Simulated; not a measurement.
Reactions of `BO[SiH3]`.

Program: an electronic-structure code. Geometries: PBE0-D4/def2-TZVP. ΔE: electronic, gas phase. CCSD(T)/CBS is the MP2 limit (def2-TZVPP, def2-QZVPP) plus CCSD(T) − MP2 in def2-TZVPP, frozen cores. This one scheme is used for every species. For Ge outer-core shells are correlated without core-valence functions, which leaves a few kJ/mol of doubt a bond. Scalar relativity is left out up to krypton. One conformer a species, not always the lowest.

```json
{"reaction": "`BO[SiH3]` + `OB1N[SiH2]1` → `[SiH3]OB1N[SiH2]1` + `BO`", "CCSD/CBS(def2) (eV)": "-0.16", "CCSD(T)/CBS(def2) (eV)": "-0.17"}
{"reaction": "`BO[SiH3]` + `C[CH2][Al]([CH3])[OH]` → `CCBO[SiH3]` + `[CH3][AlH][OH]`", "CCSD/CBS(def2) (eV)": "-0.18", "CCSD(T)/CBS(def2) (eV)": "-0.17"}
{"reaction": "`BO[SiH3]` + `C#CCO` → `OCBO[SiH3]` + `C#C`", "CCSD/CBS(def2) (eV)": "-0.25", "CCSD(T)/CBS(def2) (eV)": "-0.24"}
{"reaction": "`BO[SiH3]` + `C[O][Zn][OH]` → `C[O][Zn][O][SiH3]` + `BO`", "CCSD/CBS(def2) (eV)": "-0.28", "CCSD(T)/CBS(def2) (eV)": "-0.28"}
{"reaction": "`BO[SiH3]` + `[CH3][AlH][GeH3]` → `B[CH2][AlH][GeH3]` + `O[SiH3]`", "CCSD/CBS(def2) (eV)": "1.03", "CCSD(T)/CBS(def2) (eV)": "1.01"}
{"reaction": "`BO[SiH3]` + `O[SiH3]` → `[SiH3]O[SiH3]` + `BO`", "CCSD/CBS(def2) (eV)": "-0.25", "CCSD(T)/CBS(def2) (eV)": "-0.24"}
{"reaction": "`BO[SiH3]` + `C[CH]([AlH2])CCl` → `[AlH2][BH]O[SiH3]` + `CCCCl`", "CCSD/CBS(def2) (eV)": "0.21", "CCSD(T)/CBS(def2) (eV)": "0.23"}
{"reaction": "`BO[SiH3]` + `O=CS[SiH3]` → `O=CBO[SiH3]` + `[SiH3]S`", "CCSD/CBS(def2) (eV)": "0.02", "CCSD(T)/CBS(def2) (eV)": "0.07"}
{"reaction": "`BO[SiH3]` + `C#C[SiH2]S[SiH3]` → `[SiH3]BO[SiH3]` + `C#C[SiH2]S`", "CCSD/CBS(def2) (eV)": "0.91", "CCSD(T)/CBS(def2) (eV)": "0.92"}
{"reaction": "`BO[SiH3]` + `NC(F)(S)C=O` → `BO[SiH2]N` + `O=CC(F)S`", "CCSD/CBS(def2) (eV)": "-1.05", "CCSD(T)/CBS(def2) (eV)": "-1.03"}
```

Largest T1 diagnostic: 0.017, for `C[O][Zn][OH]`.

Wall times of runs on species here (4 to 14 atoms): PBE0-D4/def2-TZVPP single point (28 runs), 0.4 to 4.3 s each on 2 to 4 threads, plus one NVIDIA H100 GPU for one of the runs; PBE0-D4/def2-TZVP vibrational analysis (22 runs), 6 s to 4 min each on 2 to 4 threads, plus one NVIDIA H100 GPU for one of the runs. They ran on various AMD EPYC, Arm Neoverse and Intel Xeon processors (where recorded). Some hosts and some GPUs were shared, so the times are rough. The program was a development build.
